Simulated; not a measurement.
All-electron atom: Rn in [Hg] 6p5 6d1 (not the ground configuration).

All-electron calculation, scalar-relativistic Kohn-Sham, SCAN, spin-polarised, spherical densities, finite nucleus; open shells are filled with parallel spins first (spin-orbit coupling, left out, can overturn this in heavy ions); meta-GGA in the generalised Kohn-Sham scheme; Fermi nuclear charge, rms radius 5.6915 fm. Program: a radial shooting solver on a logarithmic mesh with Libxc functionals.

Energy parts (Ry):
| part | energy |
|---|---|
| total | -47101.3084 |
| kinetic | 53975.8854 |
| electron-nucleus | -118109.3429 |
| Hartree | 17873.9238 |
| exchange-correlation | -841.7746 |

Orbitals (lengths in bohr, moments of r in powers of bohr; r(90%) holds 90 % of the orbital's charge):
| orbital | occ. | eigenvalue (Ry) | r(90%) | <r^4> | <r> |
|---|---|---|---|---|---|
| 1s up | 1 | -7252.099 | 0.0277 | 2.786e-07 | 0.01504 |
| 1s down | 1 | -7252.097 | 0.0277 | 2.786e-07 | 0.01504 |
| 2s up | 1 | -1323.335 | 0.0985 | 0.00003933 | 0.06323 |
| 2s down | 1 | -1323.334 | 0.0985 | 0.00003933 | 0.06323 |
| 2p up | 3 | -1122.235 | 0.0947 | 0.00003378 | 0.05799 |
| 2p down | 3 | -1122.233 | 0.0947 | 0.00003378 | 0.05799 |
| 3s up | 1 | -325.9030 | 0.239 | 0.001396 | 0.1630 |
| 3s down | 1 | -325.9018 | 0.239 | 0.001396 | 0.1630 |
| 3p up | 3 | -268.7573 | 0.248 | 0.001599 | 0.1659 |
| 3p down | 3 | -268.7558 | 0.248 | 0.001598 | 0.1659 |
| 3d up | 5 | -213.7848 | 0.233 | 0.001233 | 0.1507 |
| 3d down | 5 | -213.7831 | 0.233 | 0.001233 | 0.1507 |
| 4s up | 1 | -78.52497 | 0.510 | 0.02945 | 0.3565 |
| 4s down | 1 | -78.52320 | 0.510 | 0.02945 | 0.3565 |
| 4p up | 3 | -59.73507 | 0.551 | 0.03994 | 0.3812 |
| 4p down | 3 | -59.73352 | 0.551 | 0.03993 | 0.3812 |
| 4d up | 5 | -38.98200 | 0.592 | 0.05224 | 0.3986 |
| 4d down | 5 | -38.97979 | 0.591 | 0.05224 | 0.3986 |
| 4f up | 7 | -16.45218 | 0.639 | 0.07209 | 0.4072 |
| 4f down | 7 | -16.44904 | 0.639 | 0.07208 | 0.4072 |
| 5s up | 1 | -15.42565 | 1.09 | 0.6244 | 0.7703 |
| 5s down | 1 | -15.42331 | 1.09 | 0.6250 | 0.7706 |
| 5p up | 3 | -9.95377 | 1.25 | 1.058 | 0.8706 |
| 5p down | 3 | -9.95341 | 1.25 | 1.055 | 0.8706 |
| 5d up | 5 | -3.83392 | 1.59 | 2.825 | 1.076 |
| 5d down | 5 | -3.82685 | 1.59 | 2.769 | 1.073 |
| 6s up | 1 | -2.01255 | 2.68 | 22.24 | 1.857 |
| 6s down | 1 | -1.94085 | 2.67 | 21.94 | 1.847 |
| 6p up | 3 | -0.91162 | 3.46 | 62.52 | 2.359 |
| 6p down | 2 | -0.83664 | 3.47 | 63.03 | 2.362 |
| 6d up | 1 | -0.04827 | 12.4 | 9457 | 7.368 |

The highest occupied level is 6d up at -0.657 eV. The electron density at the nucleus is 4.092e+06 e/bohr^3 (large components only). Spin moment in Bohr magnetons: 2.

Cost: the calculation behind this took 0.42 s of wall time on one thread (processor not recorded).
